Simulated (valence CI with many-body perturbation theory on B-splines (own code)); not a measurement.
**Missing levels of Lr⁹⁸⁺**

Level of theory: configuration interaction combined with many-body perturbation theory (CI+MBPT): three valence electrons over a frozen Dirac-Fock core [He], radial functions for each j: 11 s, 11 p, 10 d, 8 f, 5 g, 2 h, with the one-electron correlation potential Σ1 (screened to all orders), the two-electron term Σ2, the three-electron term Σ3, Breit, model QED; selected single and double excitations, second order for the rest, scaled by the run's own slope (own B-spline code, finite nucleus).

No measured spectrum was set against this ion. As an estimate, large intervals hold to a few tenths of a per cent, small ones and those within an open d or f shell to about a per cent.

```
                     Level  E (eV)
        (2s^2 2p1/2) J=1/2       0
        (2s 2p1/2^2) J=1/2       ?
        (2s^2 2p3/2) J=3/2       ?
(2s 2p1/2 2p3/2) J=3/2 [a]    7587
    (2s 2p1/2 2p3/2) J=5/2    7627
(2s 2p1/2 2p3/2) J=3/2 [b]       ?
    (2s 2p1/2 2p3/2) J=1/2    7759
     (2p1/2^2 2p3/2) J=3/2    8253
        (2s 2p3/2^2) J=5/2   14856
        (2s 2p3/2^2) J=1/2   15035
        (2s 2p3/2^2) J=3/2   15036
     (2p1/2 2p3/2^2) J=3/2   15412
     (2p1/2 2p3/2^2) J=5/2       ?
     (2p1/2 2p3/2^2) J=1/2       ?
           (2p3/2^3) J=3/2   22743
           (2s^2 3s) J=1/2       ?
        (2s^2 3p1/2) J=1/2   24489
   (2s 2p1/2 3s) J=1/2 [a]   24660
       (2s 2p1/2 3s) J=3/2   24693
   (2s 2p1/2 3s) J=1/2 [b]   24756
```

Levels are named by their leading jj configuration (3d3/2^4 stands for four electrons in 3d with j = 3/2), which in mixed levels can hold well under half, so a name can repeat and another be missing. Letters in brackets count levels of one name in rising energy.

**Question.** The levels stand in rising order. What does the calculation give for the missing energies?

**Answer.** (2s 2p1/2^2) J=1/2 492; (2s^2 2p3/2) J=3/2 7246; (2s 2p1/2 2p3/2) J=3/2 [b] 7756; (2p1/2 2p3/2^2) J=5/2 15428; (2p1/2 2p3/2^2) J=1/2 15529; (2s^2 3s) J=1/2 24339.

Timing: the calculation behind this took 91 s (wall time) on one thread of Arm Neoverse V1. The host was shared with other jobs, which can slow a run.
